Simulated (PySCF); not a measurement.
Job file and geometry (Å, from GFN2-xTB) of an NMR shielding run on `C=C(C)B[SiH2]CCC`, C$_{6}$H$_{15}$BSi, GIAO PBE0/pcSseg-1 NMR shielding, non-relativistic, gas phase in PySCF 2.14.0, density-fitted response routines; density fitting, a coarse starting grid and PySCF grid level 2 are the driver's defaults:

```
$ OMP_NUM_THREADS=1 python probes_run.py task.json out

{"job": {"kind": "nmr", "xc": "PBE0", "basis": "pcSseg-1"}, "charge": 0, "multiplicity": 1}
C     -3.862591    -0.908141     0.717876
C     -2.663304    -0.524358     0.262092
C     -2.539339     0.797595    -0.447188
B     -1.426729    -1.450882     0.402606
Si     0.235852    -1.168886    -0.595069
C      1.333747     0.091018     0.348300
C      2.695387     0.308535    -0.298281
C      3.522838     1.349079     0.448678
H     -4.755126    -0.314651     0.577632
H     -3.998460    -1.843655     1.234879
H     -3.488445     1.329780    -0.479698
H     -1.806338     1.424529     0.058443
H     -2.189085     0.643077    -1.466231
H     -1.524559    -2.343436     1.159792
H      0.103319    -0.624318    -1.965195
H      1.078911    -2.367361    -0.788629
H      0.817789     1.051736     0.411907
H      1.479365    -0.247069     1.376885
H      3.238624    -0.638064    -0.321049
H      2.556566     0.631494    -1.331850
H      3.011636     2.310197     0.453524
H      3.681012     1.041509     1.480778
H      4.494177     1.479258    -0.023606
```

Question: Write the output of this run.

Answer: 
```
coarse grid: 18528 points
cycle   1  E = -551.3576559630  dE =  4.736e-01  |g| = 4.665e-01  |ddm| = 4.060e+00
cycle   2  E = -551.3403941886  dE =  1.726e-02  |g| = 5.397e-01  |ddm| = 9.241e-01
cycle   3  E = -551.4183729042  dE = -7.798e-02  |g| = 6.946e-02  |ddm| = 5.382e-01
cycle   4  E = -551.4193683863  dE = -9.955e-04  |g| = 3.296e-02  |ddm| = 8.564e-02
cycle   5  E = -551.4196075436  dE = -2.392e-04  |g| = 1.207e-02  |ddm| = 3.359e-02
cycle   6  E = -551.4196508926  dE = -4.335e-05  |g| = 2.731e-03  |ddm| = 1.415e-02
cycle   7  E = -551.4196528849  dE = -1.992e-06  |g| = 5.553e-04  |ddm| = 3.246e-03
final grid: 170968 points
cycle   8  E = -551.4668028810  dE = -5.124e-05  |g| = 9.593e-03  |ddm| = 3.263e-02
cycle   9  E = -551.4667940140  dE =  8.867e-06  |g| = 1.124e-02  |ddm| = 1.823e-02
cycle  10  E = -551.4668275678  dE = -3.355e-05  |g| = 8.407e-04  |ddm| = 1.008e-02
cycle  11  E = -551.4668277589  dE = -1.910e-07  |g| = 2.117e-04  |ddm| = 1.058e-03
cycle  12  E = -551.4668277690  dE = -1.011e-08  |g| = 7.930e-05  |ddm| = 2.391e-04
cycle  13  E = -551.4668277705  dE = -1.569e-09  |g| = 2.861e-05  |ddm| = 1.043e-04
cycle  14  E = -551.4668277708  dE = -2.292e-10  |g| = 9.213e-06  |ddm| = 3.551e-05
converged SCF energy = -551.4668277708

GIAO shielding tensors (ppm)
atom      isotropic    diamagn.    paramagn.     s11        s22        s33       span
  0 C       35.211     250.705    -215.494    -63.589     34.658    134.564    198.153
  1 C       21.308     260.067    -238.759   -101.510    -15.991    181.425    282.935
  2 C      158.783     249.362     -90.579    141.534    153.150    181.666     40.132
  3 B        6.850     198.584    -191.734    -91.119    -15.340    127.010    218.130
  4 Si     418.664     883.166    -464.502    390.524    406.866    458.603     68.080
  5 C      173.688     256.417     -82.729    162.530    166.638    191.894     29.364
  6 C      159.631     246.543     -86.912    149.055    156.717    173.122     24.068
  7 C      165.258     244.493     -79.236    150.379    157.899    187.495     37.116
  8 H       25.100      29.479      -4.379     21.435     25.012     28.853      7.418
  9 H       25.618      29.878      -4.260     22.885     24.740     29.228      6.343
 10 H       29.770      31.240      -1.470     26.029     28.826     34.454      8.425
 11 H       29.382      33.458      -4.076     25.149     29.211     33.786      8.637
 12 H       28.895      31.689      -2.793     25.003     28.806     32.877      7.873
 13 H       22.916      33.258     -10.343     14.165     26.309     28.274     14.109
 14 H       27.738      31.691      -3.953     25.129     26.482     31.603      6.474
 15 H       27.818      31.156      -3.338     24.762     25.931     32.761      7.999
 16 H       31.211      36.542      -5.332     25.681     31.264     36.687     11.006
 17 H       31.144      35.102      -3.959     26.359     30.759     36.312      9.953
 18 H       30.188      30.704      -0.515     24.758     30.337     35.470     10.712
 19 H       30.184      31.657      -1.473     24.914     30.642     34.994     10.080
 20 H       30.707      29.118       1.589     26.693     29.204     36.224      9.530
 21 H       30.696      28.401       2.295     26.831     28.912     36.345      9.515
 22 H       30.303      25.893       4.410     25.583     27.390     37.936     12.353
```

Size and cost of the density-fitted run: 218 basis functions, 82 s wall time on 1 thread of an Arm Neoverse N1, shared host; peak memory 0.97 GiB.
